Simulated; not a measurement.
Basis-set extrapolation for CH6FNSSi (`N[SiH2]C(F)S`) (PBE0-D4/def2-TZVP geometry, frozen core). Multiplicity 1, RHF reference.

```json
{"": "HF", "def2-TZVPP": "-881.838441", "def2-QZVPP": "-881.867984"}
{"": "MP2 correlation", "def2-TZVPP": "-0.936970", "def2-QZVPP": "-1.013791"}
{"": "CCSD(T) correlation", "def2-TZVPP": "-1.022768", "def2-QZVPP": "not run"}
```

Energies in hartree. Use E(X) = E(∞) + A·exp(−7.88·√X) for Hartree–Fock and E(X) = E(∞) + B·X^(−2.97) for correlation, with X = 3 and 4, and add CCSD(T) minus MP2 of the smaller set to the MP2 limit.

**Question.** What is the CCSD(T) energy at the basis-set limit?

**Answer.** HF limit: -881.867984 + (-0.029543) × 0.13774 = -881.87205. MP2 limit: -1.013791 + (-0.076821) × 0.74074 = -1.07070. Higher-order term: -1.022768 − (-0.936970) = -0.08580. Total: -883.02855 hartree, 439.4 kJ/mol below CCSD(T)/def2-TZVPP.

Wall times of runs on this molecule (11 atoms): PBE0-D4/def2-TZVPP single point, 1.9 s; PBE0-D4/def2-TZVP vibrational analysis, 88 s. They ran on 4 threads of Intel Xeon 6975P-C. The hosts were shared, so the times are rough. The program was a development build.
